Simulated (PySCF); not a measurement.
**Telling isomers of C$_{7}$H$_{13}$FOSi apart by NMR**

PySCF calculation with GFN2-xTB structure and NMR shieldings at PBE0/pcSseg-1/GIAO; equivalent nuclei averaged, no solvent, a single conformation, no relativistic terms.

Chemical shifts δ = σref − σ; TMS for ¹H (31.72 ppm) and ¹³C (186.93 ppm), all at this level. Splittings of carbon signals by F and P are missing where no couplings were computed. Where no couplings were computed, multiplicities follow the n + 1 count of equivalent neighbours, and m marks all less simple cases (inequivalent or close neighbours, rings, F or P nearby). Shifts are as computed. Against solution values, carbons near 30 ppm lie about +3 ppm off and those near 130 ppm about +5 ppm. Of 1211 compounds with measured shifts, 218 miss one by over three times the rms of a fit or turn the order of signals round; such compounds aren't used in these exercises. OH and NH positions are gas-phase values without hydrogen bonding to other molecules.

(1) Tabulate the signals of `CC(C)[C@@H]1C[C@]1([SiH3])C(=O)F`, `C=CC(=O)[Si@@H](F)C(C)(C)C`, `CC(C)(C)/C([SiH3])=C\C(=O)F`, `C=C[C@@]1([C@@H](F)OC)CC[SiH2]1`, `O[SiH2]/C(=C\C1CC1)CCF` and their relative energies.

(2) What is the quickest way to tell C=CC(=O)[Si@@H](F)C(C)(C)C from C=C[C@@]1([C@@H](F)OC)CC[SiH2]1?

(3) What is the quickest way to tell C=CC(=O)[Si@@H](F)C(C)(C)C from CC(C)(C)/C([SiH3])=C\C(=O)F?

(4) What is the quickest way to tell CC(C)(C)/C([SiH3])=C\C(=O)F from C=C[C@@]1([C@@H](F)OC)CC[SiH2]1?

Results:

(1) 
```json
{"SMILES": "CC(C)[C@@H]1C[C@]1([SiH3])C(=O)F", "carbon types": "2×C 2×CH 1×CH2 2×CH3", "δC": "176.6, 41.0, 33.3, 24.5, 24.4, 23.3, 13.6", "δH": "4.02 (s, 3H), 1.59 (m, 1H), 1.58 (m, 1H), 1.16 (m, 1H), 1.14 (d, 3H), 1.12 (m, 1H), 1.06 (d, 3H)", "E rel. (kcal/mol)": "25.0"}
{"SMILES": "C=CC(=O)[Si@@H](F)C(C)(C)C", "carbon types": "2×C 1×CH 1×CH2 3×CH3", "δC": "235.9, 150.6, 144.6, 26.4, 24.6", "δH": "6.99 (m, 1H), 6.86 (m, 1H), 6.52 (m, 1H), 5.28 (m, 1H), 1.15 (s, 9H)", "E rel. (kcal/mol)": "0.0"}
{"SMILES": "CC(C)(C)/C([SiH3])=C\\C(=O)F", "carbon types": "3×C 1×CH 3×CH3", "δC": "200.2, 162.4, 131.4, 40.2, 28.9", "δH": "6.58 (m, 1H), 4.36 (s, 3H), 1.46 (s, 9H)", "E rel. (kcal/mol)": "30.8"}
{"SMILES": "C=C[C@@]1([C@@H](F)OC)CC[SiH2]1", "carbon types": "1×C 2×CH 3×CH2 1×CH3", "δC": "152.2, 122.5, 119.6, 58.3, 48.5, 29.9, 4.4", "δH": "6.49 (m, 1H), 5.53 (m, 1H), 5.51 (m, 1H), 5.39 (m, 1H), 4.82 (m, 1H), 4.49 (m, 1H), 3.77 (s, 3H), 3.10 (m, 1H), 2.20 (m, 1H), 1.51 (m, 1H), 1.30 (m, 1H)", "E rel. (kcal/mol)": "56.2"}
{"SMILES": "O[SiH2]/C(=C\\C1CC1)CCF", "carbon types": "1×C 2×CH 4×CH2", "δC": "160.8, 142.3, 93.0, 45.2, 18.9, 10.0", "δH": "5.69 (d, 1H), 5.12 (s, 2H), 4.74 (m, 2H), 2.43 (m, 2H), 2.01 (m, 1H), 1.61 (br s, 1H), 0.90 (m, 2H), 0.37 (m, 2H)", "E rel. (kcal/mol)": "27.8"}
```

Energies are electronic energies at PBE0/pcSseg-1 on these geometries, without zero-point or thermal terms, each for the one conformer computed, which needn't be the lowest.

(2) Count the carbon signals: 5 against 7. The first has a carbonyl carbon (C) at 235.9 ppm, the second an sp3 CH2 in a ring at 29.9 ppm. Their most deshielded carbons lie at 235.9 and 152.2 ppm. In the proton spectra the most deshielded non-exchanging signals are 6.99 (m, 1H) and 6.49 (m, 1H).

(3) Both give the same number of carbon signals, but DEPT or the intensities differ. The first has a β carbon of a C=C–C=O unit (CH2) at 144.6 ppm, the second a carbonyl carbon (C) at 162.4 ppm. Their most deshielded carbons lie at 235.9 and 200.2 ppm. In the proton spectra the most deshielded non-exchanging signals are 6.99 (m, 1H) and 6.58 (m, 1H).

(4) Count the carbon signals: 5 against 7. The first has a β carbon of a C=C–C=O unit (C) at 200.2 ppm, the second a terminal =CH2 carbon at 119.6 ppm. Their most deshielded carbons lie at 200.2 and 152.2 ppm.

Cost: 5 timed runs behind this (PBE0/pcSseg-1 NMR shielding; inputs of 23 atoms) took 49 to 88 s of wall time each (median 61 s), on one thread of Arm Neoverse V1 or Arm Neoverse V2. The hosts were shared with other jobs, which can slow a run.
